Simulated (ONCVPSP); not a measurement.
**Building the ONCV potential for cobalt (Co) (PBE, fully relativistic).**

cobalt, optimised norm-conserving Vanderbilt (ONCV), made with ONCVPSP 4.0.1 (PBE, fully relativistic). Core [Ne], reference 3s2 3p6 3d7 4s1.75 4p0.25. Waves: 3s+4s: rc 1.30 bohr, ncon 4, nbas 8, qcut 9.1 1/bohr, 2 projectors; 3p+4p: rc 1.20 bohr, ncon 4, nbas 7, qcut 10.8 1/bohr, 2 projectors; 3d: rc 0.80 bohr, ncon 5, nbas 8, qcut 11.8 1/bohr, 1 projector; f scattering state at 0.39 Ha: rc 1.20 bohr, ncon 5, nbas 10, qcut 10.1 1/bohr, 2 projectors, debl 3.8 Ha. Local part: polynomial inside 0.75 bohr (lpopt 1, dvloc0 1 Ha). Core correction: none.

Open shells are filled in proportion to 2j + 1.

Results:

```json
{
  "Cutoffs needed": "327 Ha and 370 Ha (the cutoffs (Ha) at which the residual kinetic energy of the hardest occupied pseudo-wave falls to 1 and 0.1 mHa per electron)",
  "Ghost test": "no bound ghost flagged; no localised positive-energy state flagged",
  "Configuration tests": "1 of 4 tests not solved or not reliable"
}
```

Generation and tests took about 6.7 s on one core of a shared server CPU.
